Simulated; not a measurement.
A set of 12 reactions (group exchange), with CCSD(T)/CBS values in kJ/mol:

| reaction | ΔE |
| --- | --- |
| `Cl[SiH2]Cl` + `O[SiH2][SiH2]Br` → `O[SiH2][SiH2][SiH2]Cl` + `ClBr` | 320.8 |
| `CCCC(C)O` + CH₄ → `CCC(C)O` + `CC` | 7.7 |
| `CN[CH2][SnH3]` + `CB(C)CN` → `C[B](C)[SnH3]` + `CNCCN` | 4.6 |
| `C[Se][Hf]([Cl])([Cl])[Cl]` + `C[CH2][Ga]([OH])[OH]` → `C[CH](C)[Ga]([OH])[OH]` + `[Cl][Hf]([Cl])([Cl])[SeH]` | -1.8 |
| `[TeH]C1=NC1` + `C=[CH][GeH3]` → `C=[C]([GeH3])[TeH]` + `C1=NC1` | 10.9 |
| `[NH2][Al]([F])[O][SiH3]` + `CC(O)O` → `OC(O)C[SiH3]` + `[NH2][Al]([OH])[F]` | 119.5 |
| `C[O][Ga]([Cl])[Cl]` + `C=CC(C)=O` → `[CH3][Ga]([Cl])[Cl]` + `C=CC(=O)OC` | -12.8 |
| `BB(C)F` + `CC` → `BB(C)CC` + H–F | 133.7 |
| `CC[CH2][SnH3]` + `CCS` → `CCCCCS` + `[SnH4]` | 21.0 |
| `BB(C)F` + `CC(=N)C[SiH3]` → `BB(C)C[SiH3]` + `CC(=N)F` | 126.8 |
| `[CH3][Al]([SiH3])[Br]` + `CC(C)=N` → `[CH3][AlH][Br]` + `CC(C)=N[SiH3]` | -17.2 |
| `N=CB[SiH3]` + `[AlH2]/[CH]=C/Cl` → `[AlH2]/[CH]=C/B[SiH3]` + `N=CCl` | -23.6 |

Program: an electronic-structure code. Geometries: PBE0-D4/def2-TZVP. ΔE: electronic, gas phase. CCSD(T)/CBS is the MP2 limit (def2-TZVPP, def2-QZVPP) plus CCSD(T) − MP2 in def2-TZVPP, frozen cores. This one scheme is used for every species. Double bonds are as drawn, so ΔE can hold a change between cis and trans. Functionals use def2-TZVPP. def2 core potentials past Kr. For Br, Ga, Ge, Hf, Se, Sn, Te outer-core shells are correlated without core-valence functions, which leaves a few kJ/mol of doubt a bond. Scalar relativity is left out up to krypton. Each species was taken in one conformer, which may not be the lowest.

Question: Give the mean, mean absolute and largest difference (level minus CCSD(T)/CBS, kJ/mol) for: r2SCAN-D4, PBE0-D4, ωB97X-V, ωB97M-V, B2PLYP, r2SCAN, HF/def2-TZVPP, SCS-MP2/def2-TZVPP, CCSD/def2-TZVPP, CCSD(T)/def2-TZVPP, HF/def2-QZVPP, MP2/def2-QZVPP, HF/CBS(def2), CCSD/CBS(def2). (An estimate is asked.)

Answer: The calculation gave: 
| level | mean | mean absolute | largest |
| --- | --- | --- | --- |
| r2SCAN-D4 | -1.6 | 4.7 | -15.2 |
| PBE0-D4 | -3.7 | 6.5 | -14.6 |
| ωB97X-V | -1.4 | 4.1 | -10.2 |
| ωB97M-V | -1.8 | 4.5 | -9.1 |
| B2PLYP | 1.8 | 4.2 | 16.0 |
| r2SCAN | -1.1 | 4.8 | -15.1 |
| HF/def2-TZVPP | 6.3 | 11.9 | 34.2 |
| SCS-MP2/def2-TZVPP | 2.8 | 4.9 | 10.9 |
| CCSD/def2-TZVPP | 1.2 | 2.8 | 8.2 |
| CCSD(T)/def2-TZVPP | 0.2 | 1.9 | -6.0 |
| HF/def2-QZVPP | 6.3 | 11.9 | 34.8 |
| MP2/def2-QZVPP | 1.9 | 4.4 | 21.2 |
| HF/CBS(def2) | 6.4 | 11.9 | 35.0 |
| CCSD/CBS(def2) | 1.0 | 1.7 | 4.7 |

The largest T1 diagnostic in the set is 0.015, for `C=CC(=O)OC` (customary mark 0.02).

CCSD(T)/CBS is a level of theory with its own doubt, and the functionals carry their triple-zeta basis error, so these figures describe this set and don't rank the functionals.

Wall times of runs on species here (2 to 18 atoms): PBE0-D4/def2-TZVPP single point (46 runs), 0.15 to 67 s each on 2 to 4 threads, plus one NVIDIA H100 GPU for 3 of the runs; wB97X-V/def2-TZVPP single point (46 runs), 0.4 s to 2.6 min each on 2 to 4 threads, plus one NVIDIA H100 GPU for 3 of the runs; PBE0-D4/def2-TZVP relaxation (46 runs), 0.76 s to 4.8 min each on 2 to 4 threads, plus one NVIDIA H100 GPU for 4 of the runs; CCSD(T)/def2-TZVPP single point (46 runs), 0.25 s to 16 min each on 2 to 4 threads, plus one NVIDIA H100 GPU for 5 of the runs. They ran on various AMD EPYC, Arm Neoverse and Intel Xeon processors (where recorded). Some hosts and some GPUs were shared, so the times are rough. The program was a development build.
